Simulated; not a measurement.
Values are calculated unless marked as measured or tabulated.
Question: No IV, configuration [Rn] 5f13. Level of theory: Dirac Kohn-Sham, PBE, spin-unpolarised, spherical densities, point nucleus; open shells fill j = l - 1/2 first (a radial shooting solver on a logarithmic mesh with Libxc functionals).

Spin-orbit splittings of the eigenvalues, e(l+1/2) - e(l-1/2), with zeta = 2 splitting/(2l+1) and mean radii in bohr:

| shell | occ. | splitting (eV) | zeta (eV) | <r> j=l-1/2 | <r> j=l+1/2 |
|---|---|---|---|---|---|
| 2p | 6 | 6500 | 4333 | 0.03802 | 0.04974 |
| 3p | 6 | 1538 | 1025 | 0.1168 | 0.1377 |
| 3d | 10 | 289.9 | 116.0 | 0.1180 | 0.1240 |
| 4p | 6 | 421.3 | 280.8 | 0.2665 | 0.3060 |
| 4d | 10 | ? | ? | 0.2991 | 0.3103 |
| 4f | 14 | 20.71 | 5.917 | 0.2921 | 0.2974 |
| 5p | 6 | 111.0 | 73.98 | 0.5609 | 0.6435 |
| 5d | 10 | 16.27 | 6.506 | 0.6998 | 0.7276 |
| 5f | 13 | 2.461 | 0.7032 | 0.9942 | 1.026 |
| 6p | 6 | 17.70 | 11.80 | 1.320 | 1.579 |

Estimate the 4d splitting.

Answer: 73.68 eV (zeta = 29.47 eV).

Cost: the calculation behind this needed 0.24 s (wall time) on one thread (processor not recorded).
